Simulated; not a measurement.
Start from `CO[SiH](I)OC` and change one atom or group to get `C=CC[SiH](OC)OC`.

PBE0-D4/def2-TZVP geometries, multiplicity 1. Each molecule was computed in one conformer, which needn't be the lowest.

Elements past krypton have def2 core potentials.

```csv
property,`CO[SiH](I)OC`
LUMO energy (ωB97M-V/def2-TZVPP) / eV,2.00
size of the dipole moment (B3LYP/def2-TZVPP) / D,1.50
HOMO–LUMO gap (ωB97M-V/def2-TZVPP) / eV,11.78
HOMO energy (PBE/def2-TZVPP) / eV,-6.47
size of the dipole moment (ωB97M-V/def2-TZVPP) / D,1.54
LUMO energy (PBE/def2-TZVPP) / eV,-0.69
```

Q: What does the change do to each property? (An estimate is asked.)

A: Computed: 
```csv
property,`C=CC[SiH](OC)OC`,shift
LUMO energy (ωB97M-V/def2-TZVPP) / eV,2.21,0.21
size of the dipole moment (B3LYP/def2-TZVPP) / D,1.17,-0.33
HOMO–LUMO gap (ωB97M-V/def2-TZVPP) / eV,11.47,-0.31
HOMO energy (PBE/def2-TZVPP) / eV,-5.93,0.54
size of the dipole moment (ωB97M-V/def2-TZVPP) / D,1.18,-0.36
LUMO energy (PBE/def2-TZVPP) / eV,-0.81,-0.12
```

Dipoles are sizes alone; their direction can turn.

B3LYP here is the variant with VWN-RPA as its local correlation; programs differ in this.

Spin–orbit coupling is left out; it splits and shifts lone-pair levels of the heavy atoms by tenths of an eV.

Positive LUMOs are unbound, so they and the gaps depend on the basis.

Wall-clock times of runs on species here (13 to 20 atoms): PBE0-D4/def2-TZVPP single point (2 runs), 5.5 to 9.5 s each; PBE0-D4/def2-TZVP relaxation (2 runs), 36 to 71 s each. They ran on one NVIDIA H100 GPU, with 2 to 3 threads of AMD EPYC 7R13 (where recorded). Some hosts and some GPUs were shared, so the times are rough. The program was a development build.
